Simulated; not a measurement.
Someone proposes this structure and relaxes it. H4O3Si2 (intended: SMILES O[SiH]1O[SiH2]O1), H6 moved onto Si4.

```xyz
9

O      2.5593     0.3271     0.4739
Si     1.1301    -0.4463    -0.0787
O     -0.0772    -0.4484     1.1402
Si    -1.0009     0.6029     0.1455
O      0.2092     0.6058    -1.0725
H     -0.7841    -0.7588    -0.3640
H      1.3519    -1.7697    -0.6807
H     -2.2362    -0.0437    -0.3224
H     -1.1522     1.9311     0.7588
```
Charge 0, spin multiplicity 1.

Calculation: B3LYP (VWN5)/def2-TZVP, restricted.

After 68 energy evaluations the energy has fallen by 5.92 eV and it rearranges, SMILES O=[SiH]O[SiH2]O. Against the start: No longer counted as bonds: Si2–O3 (1.72 → 4.27 Å), Si4–H6 (1.47 → 2.27 Å). Newly counted as bonds: O3–H6 (1.69 → 0.96 Å). The end point (C1): very flat minimum (lowest mode 18 cm⁻¹; its symmetry is not resolved).

Final geometry:
Bond lengths (Å): O1–Si2 1.515, Si2–O5 1.607, Si2–H7 1.469, O3–Si4 1.636, O3–H6 0.961, Si4–O5 1.662, Si4–H8 1.477, Si4–H9 1.469; angles (°): O1–Si2–O5 127.9, O1–Si2–H7 125.3, O5–Si2–H7 106.9, Si4–O3–H6 120.0, O3–Si4–O5 109.6, O3–Si4–H8 111.6, O3–Si4–H9 106.1, O5–Si4–H8 106.4, O5–Si4–H9 109.6, H8–Si4–H9 113.6, Si2–O5–Si4 147.4.

Another start of this set ends 1.49 eV lower at this level (the intended structure, SMILES O[SiH]1O[SiH2]O1; Cs). Bonds are judged by distance (1.2 times the sum of covalent radii, 1.32 for bridging hydrogen, 1.5 where pieces are held stiffly; atoms across a flat four-ring of two O, N, S or halogen bridges, and doubly bridged s-block atoms, are not joined).
